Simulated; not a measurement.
One change: `CO[SiH](N)F` becomes `CO[Si](N)(F)F`.

PBE0-D4/def2-TZVP geometries, multiplicity 1. Each molecule was computed in one conformer, which needn't be the lowest.

```
                                      property  `CO[SiH](N)F`
           HOMO energy (B3LYP/def2-TZVPP) / eV          -7.65
zero-point energy (PBE0-D4/def2-TZVP) / kJ/mol          211.8
          HOMO–LUMO gap (PBE0/def2-TZVPP) / eV           8.91
         HOMO energy (ωB97M-V/def2-TZVPP) / eV         -10.35
           HOMO–LUMO gap (PBE/def2-TZVPP) / eV           6.56
            LUMO energy (PBE0/def2-TZVPP) / eV           0.99
```

Task: Give the same properties after the change, and the shifts. (Estimate.)

Result: the program gave:
| property | `CO[Si](N)(F)F` | shift |
| --- | --- | --- |
| HOMO energy (B3LYP/def2-TZVPP) / eV | -7.88 | -0.23 |
| zero-point energy (PBE0-D4/def2-TZVP) / kJ/mol | 198.0 | -13.8 |
| HOMO–LUMO gap (PBE0/def2-TZVPP) / eV | 8.95 | 0.04 |
| HOMO energy (ωB97M-V/def2-TZVPP) / eV | -10.58 | -0.23 |
| HOMO–LUMO gap (PBE/def2-TZVPP) / eV | 6.51 | -0.05 |
| LUMO energy (PBE0/def2-TZVPP) / eV | 0.79 | -0.20 |

B3LYP here is the variant with VWN-RPA as its local correlation; programs differ in this.

Positive LUMOs are unbound, so they and the gaps depend on the basis.

Wall-clock times of runs on species here (11 atoms): PBE0-D4/def2-TZVPP single point (2 runs), 1.5 to 3.5 s each; B97M-V/def2-TZVPP single point (2 runs), 4.2 to 10 s each; PBE0-D4/def2-TZVP relaxation (2 runs), 30 to 36 s each; PBE0-D4/def2-TZVP vibrational analysis (2 runs), 87 s to 2.9 min each. They ran on 4 threads of Arm Neoverse V1 (where recorded). Some hosts were shared, and the program was a development build.
